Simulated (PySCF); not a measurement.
## Computed vibrations of [Ac(H2CO)]3+

[Ac(H2CO)]3+ (singlet). PySCF 2.14.0, RKS PBE0, Ac Stuttgart RSC 1997 with ECP60, O def2-SVP, C def2-SVP, H def2-SVP; non-relativistic Hamiltonian with scalar-relativistic core potentials where named; density fitting; no spin-orbit coupling. Central differences of gradients.

```xyz
5

Ac    0.0000    0.0000   -0.3400
O     0.0000    0.0000    1.9470
C     0.0000    0.0000    3.2065
H     0.9659    0.0000    3.7545
H    -0.9659    0.0000    3.7545
```

Run from Python with OMP_NUM_THREADS=2. Where DIIS fails, smearing, a level shift and second-order steps follow.
It took 84 s on 2 threads of Arm Neoverse V1, on a shared host.

Question: What are the harmonic wavenumbers and infrared intensities?

Answer: Modes are labelled in C2v; negative numbers are unstable modes, those under 60 cm⁻¹ near the noise; a finer grid moves soft modes by up to 10 cm⁻¹.
```
cm⁻¹  km/mol  symmetry
 244    54.0        b2
 257    59.3        b1
 377    32.4        a1
1195    19.2        b2
1253     5.2        b1
1458   258.5        a1
1602   384.6        a1
3038    35.6        a1
3187    63.9        b2
```

Question: Is this a minimum?

Answer: Yes. Ideal gas at 298.15 K and 1 bar: S = 288.3 J/(mol K), Cp = 56.5 J/(mol K), H − H(0 K) = 13.4 kJ/mol (rigid rotor, harmonic modes, spin degeneracy alone).
